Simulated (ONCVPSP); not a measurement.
Varying the ONCV potential for U

Base potential:

uranium, optimised norm-conserving Vanderbilt (ONCV), made with ONCVPSP 4.0.1 (PBE, scalar-relativistic). Core [Xe] 4f14 5d10, reference 5f3 6s2 6p6 6d1 7s1.5 (charge +0.5). Waves: 6s+7s: rc 2.05 bohr, ncon 5, nbas 10, qcut 4.5 1/bohr, 2 projectors; 6p: rc 3.10 bohr, ncon 4, nbas 7, qcut 3.7 1/bohr, 2 projectors, debl 1.5 Ha; 6d: rc 4.00 bohr, ncon 3, nbas 7, qcut 3.8 1/bohr, 3 projectors, debl 2.8 Ha; 5f: rc 2.05 bohr, ncon 4, nbas 9, qcut 9.1 1/bohr, 2 projectors, debl 0.9 Ha. Local part: polynomial inside 1.95 bohr (lpopt 1, dvloc0 1 Ha). Core correction: polynomial model core, fcfact 0.55.

All-electron outer shells of the reference configuration (PBE, scalar-relativistic, ld1.x):

```tsv
shell	level (eV)	outermost node (bohr)	outermost maximum (bohr)
5d	-101.87	0.43	0.80
6s	-50.76	0.78	1.35
6p	-26.14	0.89	1.61
7s	-6.68	1.75	3.42
5f	-6.23	0.44	1.05
6d	-4.99	1.07	2.38
```

Cutoffs, loose and tight: the cutoffs (Ha) at which the residual kinetic energy of the hardest occupied pseudo-wave falls to 1 and 0.1 mHa per electron. They do not see the model core or the augmentation charge, which bear on the density cutoff. Test errors are all-electron minus pseudo excitation energies from the reference, over the configurations 5f3 6s2 6p6 6d1 7s2; 5f3 6s2 6p6 6d1 7s1; 5f3 6s2 6p6 6d1 7s0; 5f4 6s2 6p6 6d0 7s2. A dash means not determined; rows that change the core or the reference have their own tests. The largest error is taken over the tests solved by every variant that gives reliable tests at all: 5f3 6s2 6p6 6d1 7s0; 5f3 6s2 6p6 6d1 7s1; 5f3 6s2 6p6 6d1 7s2.

```tsv
change	outcome	cutoff, loose	cutoff, tight	bound ghosts	GHOST(+) flags above zero	largest test error (meV)
base	generated	30 Ha	64 Ha	none	s	-11
f: rc 1.46; local potential polynomial inside 1.46 bohr (lpopt 1, dvloc0 1 Ha)	generated	40 Ha	111 Ha	none	s, d	-9.9
f: rc 1.68; local potential polynomial inside 1.68 bohr (lpopt 1, dvloc0 1 Ha)	generated	35 Ha	64 Ha	none	s, d	-10
f: rc 1.92; local potential polynomial inside 1.92 bohr (lpopt 1, dvloc0 1 Ha)	generated	32 Ha	64 Ha	none	s	-11
f: rc 2.08	generated	30 Ha	64 Ha	none	s	-11
f: rc 2.28	generated	28 Ha	64 Ha	none	s	-11
f: rc 2.48	generated	26 Ha	64 Ha	none	s	-11
f: rc 2.68	generated	23 Ha	64 Ha	none	s	-11
```

Task: What comes out with this change to the base: f: rc 2.96?

Result: outcome: generated; cutoff, loose: 24 Ha; cutoff, tight: 64 Ha; bound ghosts: none; GHOST(+) flags above zero: s; largest test error (meV): -11.

Reading the sweep of the f radius (base included, trends over the rows without a ghost): The loose cutoff is not monotonic: lowest 23 Ha at 2.68 bohr, highest 40 Ha at 1.46 bohr. The median size of the test errors (rows with all tests solved) stays near 6.5 meV.

Cost: 9 timed runs behind this took 9.4 to 9.7 s of wall time each (median 9.5 s), on one thread (processor not recorded).
